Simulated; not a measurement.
Pa67+, configuration [Ar] 3d6. All-electron calculation, scalar-relativistic Kohn-Sham, LB94 model potential, spin-polarised, spherical densities, finite nucleus; open shells are filled with parallel spins first (spin-orbit coupling, left out, can overturn this in heavy ions); Fermi nuclear charge, rms radius 5.6995 fm. Program: a radial shooting solver on a logarithmic mesh with Libxc functionals.

Normalised radial functions P(r) = r R(r), r in bohr:

```
   r/bohr * 3s down, o 4s up (the largest magnitude, 2.99, reaches the edge; | marks zero, & curves that meet)
 0.001999                             |    o  *
 0.002521                             |    o   *
 0.003179                             |     o  *
 0.004042                             |     o   *
 0.005097                             |     o   *
 0.006428                             |     o   *
 0.008106                             |    o   *
  0.01022                             |   o  *
    0.013                             | o *
  0.01639                            &|
  0.02067                       * o   |
  0.02607                  *   o      |
  0.03314              *     o        |
  0.04179             *      o        |
   0.0527                  *    o     |
  0.06646                           * |o
  0.08449                             |        o *
   0.1066                             |            o        *
   0.1344                             |         o                *
   0.1695                            o|                       *
   0.2154               o             |              *
   0.2717        o                    |      *
   0.3426            o                | *
   0.4321                    o        *
   0.5493                          o  *
   0.6927                             &
   0.8736                             &
```

3s down: eigenvalue -9684.2 eV, 2 radial nodes at r = 0.0159, 0.0687 bohr, <r> = 0.145 bohr, 90 % of the charge inside 0.213 bohr. 4s up (empty): eigenvalue -5006.6 eV, 3 radial nodes at r = 0.0157, 0.0643, 0.167 bohr, <r> = 0.279 bohr, 90 % of the charge inside 0.394 bohr.

The run behind this took 0.14 s of wall time on one thread (processor not recorded).
